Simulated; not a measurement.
C₂₈H₂₈MoN₄O⁻, that is MoO octamethylporphyrin with one electron more. Charge -1, multiplicity 2. Geometry PBE-D4/def2-SVP, that of the neutral singlet; atoms count from 1.

```xyz
62

C     4.525    2.709    2.055
C     3.742    1.596    1.435
C     4.205    0.407    0.899
C     5.613   -0.085    0.788
C     3.037   -0.322    0.436
C     3.062   -1.594   -0.133
C     1.948   -2.301   -0.609
N     0.641   -1.844   -0.587
C    -0.113   -2.824   -1.211
C    -1.489   -2.745   -1.473
C    -2.322   -1.676   -1.150
N    -1.917   -0.553   -0.448
C    -3.042    0.245   -0.317
C    -3.063    1.536    0.222
C    -1.967    2.264    0.705
N    -0.683    1.764    0.807
C     0.097    2.789    1.309
C     1.472    2.684    1.557
C     2.297    1.593    1.263
N     1.886    0.408    0.674
C    -0.711    3.968    1.537
C    -0.199    5.262    2.085
C    -2.008    3.639    1.158
C    -3.239    4.486    1.208
C    -4.195   -0.406   -0.921
C    -5.577    0.164   -0.950
C    -3.739   -1.597   -1.458
C    -4.504   -2.639   -2.209
C     0.728   -3.933   -1.615
C     0.246   -5.155   -2.331
C     2.021   -3.604   -1.239
C     3.281   -4.384   -1.445
H     5.610    2.489    2.065
H     4.386    3.665    1.508
H     4.213    2.892    3.105
H     5.747   -1.063    1.297
H     5.911   -0.232   -0.272
H     6.332    0.625    1.239
H     4.040   -2.085   -0.225
H    -1.947   -3.601   -1.988
H    -4.032    2.055    0.212
H     1.964    3.569    1.985
H    -1.017    5.992    2.240
H     0.309    5.122    3.062
H     0.541    5.734    1.404
H    -3.019    5.505    1.581
H    -3.705    4.595    0.205
H    -4.012    4.049    1.875
H    -6.292   -0.523   -1.441
H    -5.613    1.129   -1.501
H    -5.958    0.366    0.073
H    -4.068   -2.822   -3.214
H    -4.500   -3.614   -1.676
H    -5.562   -2.346   -2.354
H    -0.182   -4.907   -3.326
H    -0.551   -5.677   -1.761
H     1.065   -5.880   -2.496
H     3.787   -4.607   -0.482
H     3.085   -5.350   -1.948
H     4.011   -3.828   -2.070
Mo   -0.128   -0.269    0.659
O    -0.450   -0.835    2.205
```

In the def2 sets Mo takes a core potential; there is no spin–orbit coupling. Single mean-field runs in def2-SVP are fitted with def2-universal-jkfit.

(1) Estimate the Mulliken populations of the heavy atoms from the PBE0/def2-SVP orbitals of the program.

(2) Where does the spin sit?

(3) And the Mayer bond orders between heavy atoms (over 0.3, the first 40 of 41)?

Answers

(1) 
```csv
atom,charge (e),spin (α − β),d electrons
C1,0.04,-0.01,–
C2,-0.19,0.12,–
C3,-0.17,-0.08,–
C4,0.04,0.01,–
C5,0.18,0.13,–
C6,-0.14,-0.10,–
C7,0.18,0.15,–
N8,-0.45,0.01,–
C9,0.20,-0.07,–
C10,-0.19,0.28,–
C11,0.21,-0.09,–
N12,-0.45,0.05,–
C13,0.18,0.13,–
C14,-0.13,-0.10,–
C15,0.17,0.15,–
N16,-0.44,0.02,–
C17,0.20,-0.07,–
C18,-0.18,0.29,–
C19,0.21,-0.09,–
N20,-0.45,0.05,–
C21,-0.19,0.14,–
C22,0.04,-0.01,–
C23,-0.18,-0.05,–
C24,0.04,0.00,–
C25,-0.17,-0.07,–
C26,0.04,0.01,–
C27,-0.19,0.12,–
C28,0.04,-0.01,–
C29,-0.19,0.14,–
C30,0.04,-0.01,–
C31,-0.18,-0.05,–
C32,0.04,0.00,–
Mo61,0.86,0.01,4.27
O62,-0.40,0.01,–
```
Mulliken values depend strongly on the basis.

(2) Summed by element: C 0.83, N 0.13, H 0.02, Mo 0.01, O 0.01, of 1 unpaired in all. Largest on single atoms: C18 0.29, C10 0.28, C7 0.15.

(3) N8–Mo61 0.62 (2.15 Å); N12–Mo61 0.64 (2.12 Å); N16–Mo61 0.65 (2.11 Å); N20–Mo61 0.64 (2.12 Å); Mo61–O62 2.24 (1.68 Å); C1–C2 1.11 (1.50 Å); C2–C3 1.57 (1.38 Å); C2–C19 1.15 (1.45 Å); C3–C4 1.11 (1.50 Å); C3–C5 1.16 (1.45 Å); C5–C6 1.39 (1.39 Å); C5–N20 1.17 (1.38 Å); C6–C7 1.33 (1.40 Å); C7–N8 1.18 (1.38 Å); C7–C31 1.20 (1.45 Å); N8–C9 1.24 (1.38 Å); C9–C10 1.30 (1.40 Å); C9–C29 1.18 (1.45 Å); C10–C11 1.36 (1.39 Å); C11–N12 1.23 (1.38 Å); C11–C27 1.15 (1.45 Å); N12–C13 1.16 (1.39 Å); C13–C14 1.39 (1.40 Å); C13–C25 1.16 (1.45 Å); C14–C15 1.33 (1.40 Å); C15–N16 1.18 (1.38 Å); C15–C23 1.20 (1.45 Å); N16–C17 1.24 (1.38 Å); C17–C18 1.31 (1.40 Å); C17–C21 1.19 (1.45 Å); C18–C19 1.35 (1.40 Å); C19–N20 1.22 (1.39 Å); C21–C22 1.11 (1.50 Å); C21–C23 1.53 (1.39 Å); C23–C24 1.11 (1.50 Å); C25–C26 1.11 (1.50 Å); C25–C27 1.57 (1.38 Å); C27–C28 1.11 (1.50 Å); C29–C30 1.11 (1.50 Å); C29–C31 1.54 (1.39 Å).
